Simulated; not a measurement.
Cost and result for the atomization energy of `[SiH3]CO[SiH3]` (12 atoms, 11 bonds).

```xyz
12

Si   -1.319   -1.133   -1.237
C     0.121   -0.605   -0.133
O    -0.056    0.756    0.232
Si    1.034    1.529    1.194
H    -2.601   -0.984   -0.502
H    -1.130   -2.559   -1.618
H    -1.349   -0.296   -2.463
H     0.162   -1.248    0.758
H     1.071   -0.748   -0.668
H     1.144    0.846    2.513
H     0.539    2.913    1.365
H     2.383    1.530    0.560
```

Total charge 0; spin multiplicity 1. Geometry: relaxed with PBE0-D4/def2-TZVP. It is one conformer, not always the lowest. Program: an electronic-structure code. All runs use 4 threads of an Arm Neoverse V2 on a shared host. Times are those of one run each, without the atoms' runs, and a repeat can differ threefold. Electronic energies, without spin–orbit coupling; frozen cores. CCSD(T)/CBS adds CCSD(T) − MP2 in def2-TZVPP to the MP2 limit, and its time is that of the two runs behind it. T1 = 0.011.

CCSD(T)/CBS is a level of theory with its own doubt, some kJ/mol a heavy atom from the limit and from the frozen cores, so smaller differences don't rank the functionals.

```
                           level  functions  wall time  atomization (kJ/mol)  difference from CCSD(T)/CBS  per bond
          LDA (SPW92)/def2-TZVPP        258      1.1 s                4436.7                        453.8      41.3
 PBE-D4/def2-TZVPP (with forces)        258      2.1 s                3960.1                        -22.8      -2.1
              PBE0-D4/def2-TZVPP        258      2.5 s                3927.0                        -55.9      -5.1
         CAM-B3LYP-D4/def2-TZVPP        258      2.7 s                3996.1                         13.2       1.2
                CCSD(T)/def2-SVP        104      2.9 s                3731.5                       -251.4     -22.9
           r2SCANh-D4/def2-TZVPP        258      3.7 s                3949.9                        -33.0      -3.0
               B2PLYP/def2-TZVPP        258      4.1 s                3926.7                        -56.2      -5.1
             PBE-QIDH/def2-TZVPP        258      4.4 s                3921.0                        -61.9      -5.6
               B97M-V/def2-TZVPP        258        8 s                3977.9                         -5.0      -0.5
ωB97M-V/def2-TZVPP (with forces)        258       10 s                3982.1                         -0.8      -0.1
                  MP2/def2-QZVPP        494       19 s                3950.9                        -32.0      -2.9
              CCSD(T)/def2-TZVPP        258      100 s                3882.9                       -100.0      -9.1
               CCSD(T)/CBS(def2)          –      120 s                3982.9                          0.0       0.0
```

From BLYP to BHLYP (50 % exact exchange), in def2-TZVPP and without D4, the atomization energy moves by −16.9 kJ/mol: exact exchange takes away binding that semilocal exchange gives to molecules. Leaving LDA and LC-ωPBE aside and taking each functional with its dispersion term where it has one, the values, not all of them listed here, spread over 106.9 kJ/mol, from revPBE-D4 to ωB97X-V. LDA lies +499.2 kJ/mol from PBE without D4, its usual overbinding. The D4 term adds +36.4 kJ/mol with B3LYP and +19.2 kJ/mol with PBE0; it sums over pairs of atoms, weighted by their polarisabilities, and B3LYP, whose exchange is more repulsive, gets the larger term.

B3LYP here is the variant with VWN-RPA as its local correlation; programs differ in this.
